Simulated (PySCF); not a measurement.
C₂H₄Cl, doublet, at a GFN2-xTB geometry.

Input for PySCF:
```python
from pyscf import gto, scf, dft

mol = gto.M(
    atom='''
C     0.04677316    0.70471225   -0.20454313
C     1.51515190    0.66822849   -0.06284299
Cl   -0.86044375   -0.68577280    0.14716918
H    -0.45045613    1.44149208   -0.80844228
H     1.90236896    1.68339302    0.00115825
H     1.80467594    0.11434297    0.82910532
H     1.99940461    0.18126514   -0.91938050
''',
    basis='cc-pvdz',
    spin=1,
    verbose=4,
)

mf = dft.UKS(mol)
mf.xc = 'b97m_v'
mf.kernel()
```

Q: Predict the number of basis functions from B97M-V/cc-pVDZ run with PySCF.

A: 66

Q: What total energy does B97M-V/cc-pVDZ give?

A: -538.6521 Eh

Q: Estimate the Mulliken (on the basis functions themselves) charges in atom order that B97M-V/cc-pVDZ returns for this input.

A: C1 -0.14, C2 0.03, Cl3 -0.08, H4 0.06, H5 0.04, H6 0.04, H7 0.04

Q: Give the nuclear repulsion energy at the level B97M-V/cc-pVDZ.

A: 95.6931 Eh

Q: What is the computed <S^2> (B97M-V/cc-pVDZ)?

A: 0.754

Q: What dipole moment does B97M-V/cc-pVDZ give?

A: 1.43 D

These values belong to the state on which the SCF converged, which isn't shown to be the lowest.
